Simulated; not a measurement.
Species: the neptunium ion Np55+. Configuration: [Kr] 4d2 (the NIST ground configuration). All-electron calculation, non-relativistic Kohn-Sham, PBE, spin-polarised, spherical densities, point nucleus; open shells are filled with parallel spins first (spin-orbit coupling, left out, can overturn this in heavy ions); relativity is left out, which matters for an element this heavy. Program: a radial shooting solver on a logarithmic mesh with Libxc functionals.

Unscreened Slater integrals over Kohn-Sham orbitals (cm^-1). They are taken over the spin-up orbitals.

| integral | value |
|---|---|
| F0(4d,4d) | 647950 |
| F2(4d,4d) | 330540 |
| F4(4d,4d) | 225950 |
| F0(4d,4p) | 631480 |
| F2(4d,4p) | 321820 |
| G1(4d,4p) | 384850 |
| G3(4d,4p) | 250800 |
| F0(4d,4s) | 625590 |
| G2(4d,4s) | 290950 |
| F0(4d,3d) | 824340 |
| F2(4d,3d) | 253160 |
| F4(4d,3d) | 128780 |
| G0(4d,3d) | 78120 |
| G2(4d,3d) | 101900 |
| G4(4d,3d) | 81231 |
| F0(4p,4p) | 618810 |
| F2(4p,4p) | 322360 |
| F0(4p,4s) | 613420 |
| G1(4p,4s) | 410480 |
| F0(4p,3d) | 785790 |
| F2(4p,3d) | 225440 |
| G1(4p,3d) | 72469 |
| G3(4p,3d) | 73410 |
| F0(4s,4s) | 608680 |
| F0(4s,3d) | 771040 |
| G2(4s,3d) | 68053 |
| F0(3d,3d) | 1458100 |
| F2(3d,3d) | 753550 |
| F4(3d,3d) | 487360 |

Derived for the open shells (J is the average intra-shell exchange parameter used in DFT+U). 4d: Racah B = F2/49 - 5 F4/441 = 4184 cm^-1, C = 35 F4/441 = 17930 cm^-1, C/B = 4.29, F4/F2 = 0.684, J = (F2 + F4)/14 = 39750 cm^-1.

The run behind this took 0.18 s on one thread (processor not recorded).
